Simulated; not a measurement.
Basis sets compared for W(C5H4Me)2H2 (C12H16W). Charge 0, multiplicity 1. Geometry PBE-D4/def2-SVP. The program on 2 threads of AMD EPYC 7R13 on a shared host and a share (18 GiB) of an NVIDIA H100 80GB HBM3; times are rough, and most runs start from earlier orbitals.

```csv
atom,x (Å),y (Å),z (Å)
W1,-0.002,-0.400,-0.185
C2,-1.176,-0.400,1.892
C3,-0.916,0.426,3.116
C4,-2.041,-0.043,0.797
C5,-2.097,-1.175,-0.106
C6,-1.239,-2.219,0.416
C7,-0.686,-1.720,1.647
H8,0.086,0.217,3.539
H9,-1.673,0.196,3.897
H10,-0.975,1.509,2.893
H11,-2.616,0.887,0.723
H12,-2.729,-1.251,-0.998
H13,-1.101,-3.226,0.010
H14,0.010,-2.260,2.298
C15,1.392,1.108,-1.400
C16,2.200,2.261,-0.884
C17,1.865,-0.224,-1.613
C18,0.827,-1.014,-2.217
C19,-0.317,-0.140,-2.381
C20,0.028,1.166,-1.856
H21,1.563,2.994,-0.354
H22,2.697,2.785,-1.729
H23,2.987,1.921,-0.184
H24,2.866,-0.583,-1.346
H25,0.924,-2.049,-2.563
H26,-1.259,-0.402,-2.875
H27,-0.594,2.068,-1.880
H28,0.634,0.798,0.860
H29,1.341,-1.229,0.484
```

In the def2 sets W takes a core potential; there is no spin–orbit coupling. Single mean-field runs in def2-TZVP are fitted with def2-universal-jkfit.

| level | functions | energy (Eh) | HOMO (eV) | LUMO (eV) | wall time |
| --- | --- | --- | --- | --- | --- |
| PBE-D4/def2-SVP | 280 | -533.1519 | -3.78 | -0.52 | 6.5 s |
| PBE0-D4/def2-SVP | 280 | -533.1617 | -4.75 | 0.34 | 5 s |

**Question.** Estimate the rows for PBE-D4/def2-TZVP, PBE0-D4/def2-TZVP (with forces).

**Answer.** 
```
                          level  functions  energy (Eh)  HOMO (eV)  LUMO (eV)  wall time
               PBE-D4/def2-TZVP        508    -533.6619      -3.77      -0.60      6.5 s
PBE0-D4/def2-TZVP (with forces)        508    -533.6677      -4.68       0.25        8 s
```
